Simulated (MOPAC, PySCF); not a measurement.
B11H14N11, neutral singlet in the gas phase. 

Z-matrix (Å, degrees):
```
B
N 1 1.4397
B 2 1.4392 1 120.21
N 3 1.4392 2 120.57 1 -179.96
N 1 1.4397 2 120.56 3 -180.00
B 5 1.4392 1 120.21 2 -179.98
N 6 1.4392 5 120.57 1 -180.00
B 7 1.4422 6 120.45 5 -179.98
N 8 1.4237 7 118.94 6 -179.98
H 9 1.0111 8 118.35 7 180.00
B 9 1.4279 10 118.81 8 180.00
N 11 1.4220 9 117.44 10 -179.99
H 12 1.0115 11 118.01 9 179.99
B 12 1.4355 13 119.51 11 -179.99
N 14 1.4306 12 122.76 13 0.02
H 15 1.0120 14 118.63 12 0.00
B 15 1.4300 16 118.86 14 180.00
N 17 1.4305 15 122.89 16 0.02
H 18 1.0120 17 118.73 15 0.02
B 18 1.4305 19 118.73 17 -179.98
N 20 1.4300 18 122.89 19 0.02
H 21 1.0120 20 118.86 18 0.02
B 21 1.4306 22 118.63 20 -179.99
N 23 1.4355 21 122.76 22 0.01
H 24 1.0115 23 119.51 21 0.02
B 24 1.4220 25 118.01 23 -179.98
N 26 1.4279 24 117.44 25 179.99
H 27 1.0111 26 118.81 24 -180.00
B 27 1.4237 28 118.35 26 -179.98
H 1 1.2062 2 119.72 3 0.00
H 3 1.2066 4 119.70 29 -0.01
H 6 1.2066 7 119.70 8 0.01
H 29 1.2080 27 120.44 28 -0.01
H 8 1.2080 9 120.44 10 -0.01
H 26 1.2098 24 121.15 25 -0.01
H 11 1.2098 12 121.15 13 0.00
```
Charge 0, spin multiplicity 1.

All levels are single points at this geometry (PBE0-D3(BJ)/def2-SVP); Pople sets use spherical d functions. Orbital energies aren't observables, and empty levels follow the basis.

```
level                           HOMO (eV)  LUMO (eV)  gap (eV)  dipole (D)  vertical IE, Delta-SCF (eV)
------------------------------  ---------  ---------  --------  ----------  ---------------------------
B3LYP-D3(BJ)/def2-SVP in PySCF      -6.80      -0.35      6.45        5.81                         8.21
PBE-D3(BJ)/def2-SVP in PySCF        -5.85      -1.20      4.65        6.07                         7.73
ωB97X-D3(BJ)/def2-SVP in PySCF      -9.43       1.97     11.40        5.62                         9.18
B3LYP/6-31G* in PySCF               -6.60      -0.12      6.48        5.79                         8.02
HF/6-31G* in PySCF                  -9.98       4.10     14.07        5.15                         8.40
AM1 in MOPAC                        -9.37       1.31     10.67        2.90                            –
PM3 in MOPAC                        -8.29       0.03      8.31        5.78                            –
PM6 in MOPAC                        -8.99       0.28      9.27        4.05                            –
PM7 in MOPAC                        -8.68      -1.22      7.46        4.70                            –
```
